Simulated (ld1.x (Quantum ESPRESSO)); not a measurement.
# Configuration tests for Se (Z = 34) (ultrasoft)

ld1.x (Quantum ESPRESSO) 7.5 input, shortened:

```
&input
   title='Se', zed=34., rel=1, dft='PBESOL', iswitch=3,
   config='[Ar] 3d10 4s2 4p4'
 /
 &inputp
   pseudotype=3, tm=.true., lloc=-1, rcloc=0.95,
   nlcc=.false.,
   which_augfun='PSQ', rmatch_augfun_nc=.true.
 /
6
4S  1  0   2.00   0.00  1.05  1.45  0.0
4S  1  0   0.00  -0.80  1.05  1.45  0.0
4P  2  1   4.00   0.00  1.20  1.35  0.0
4P  2  1   0.00   0.35  1.20  1.35  0.0
3D  3  2  10.00   0.00  1.00  1.05  0.0
3D  3  2   0.00  -2.80  1.00  1.05  0.0
 &test
   configts(1)='3d10 4s2 4p4'
 /
```

Energies are relative to the spin-unpolarised reference configuration 3d10 4s2 4p4; without spin polarisation the order of configurations can differ from experiment.

| valence configuration | charge | ΔE all-electron (eV) | error AE − PS (meV) |
| --- | --- | --- | --- |
| 3d10 4s2 4p3 | +1 | 10.850 | -2.2 |
| 3d10 4s2 4p2 | +2 | 31.217 | -8.0 |
| 3d10 4s2 4p1 | +3 | 62.118 | -20 |
| 3d9 4s2 4p4 | +1 | 64.088 | -618 |
| 3d10 4s2 4p3.5 | +0.5 | 4.310 | -0.8 |
| 3d10 4s2 4p0 | +4 | 104.328 | -37 |
| 3d10 4s1 4p5 | 0 | 10.888 | +0.8 |

Note: ghost states, extra bound levels that the all-electron valence spectrum of the same l lacks: s at -121.1 eV, p at -103.3 eV. A true bound ghost makes a file unfit for plane-wave use.

Time and hardware: the run behind this took 2.1 s (wall time) on one thread (processor not recorded).
